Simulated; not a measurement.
`CCB(Cl)Br` + H–F → `FB(Cl)Br` + ethane  (ligand exchange at a B–C bond)

Calculated with an electronic-structure code (gas phase, PBE0-D4/def2-TZVP geometries, no zero-point term in ΔE). CBS: MP2 limit from def2 TZ/QZ plus the TZ coupled-cluster correction, frozen cores. This one scheme is used for every species. DFT in def2-TZVPP. For Br outer-core shells are correlated without core-valence functions, which leaves a few kJ/mol of doubt a bond. Scalar relativity is left out up to krypton. Each species was taken in one conformer, which may not be the lowest.

```tsv
species	RPA@PBE/def2-TZVPP energy (Eh)
`CCB(Cl)Br`	-3136.80728
H–F	-100.45915
`FB(Cl)Br`	-3157.42201
`CC`	-79.89114
```

**Question.** Work out ΔE.

**Answer.** ΔE = (-3157.42201) + (-79.89114) − (-3136.80728) − (-100.45915) = -0.04672 Eh = -122.7 kJ/mol. CCSD(T)/CBS gives -115.1 kJ/mol.

Largest T1 diagnostic among the species: 0.010.

Leaving LDA and LC-ωPBE aside and taking each functional with its dispersion term where it has one, the values, not all of them listed here, spread over 17.1 kJ/mol, from B97M-V to revPBE-D4. LDA lies +7.5 kJ/mol from PBE without D4. The D4 term adds +10.8 kJ/mol with B3LYP and +6.1 kJ/mol with PBE0; it sums over pairs of atoms, weighted by their polarisabilities, and B3LYP, whose exchange is more repulsive, gets the larger term.

B3LYP here is the variant with VWN-RPA as its local correlation; programs differ in this.

Wall times of runs on species here (2 to 10 atoms): revPBE-D4/def2-TZVPP single point (4 runs), 0.15 to 2.4 s each; PBE0-D4/def2-TZVPP single point (4 runs), 0.15 to 4 s each; PBE0-D4/def2-TZVP relaxation (4 runs), 0.76 to 33 s each; PBE0-D4/def2-TZVP vibrational analysis (4 runs), 1.2 s to 2.9 min each. They ran on 2 to 4 threads (processor not recorded). The program was a development build.
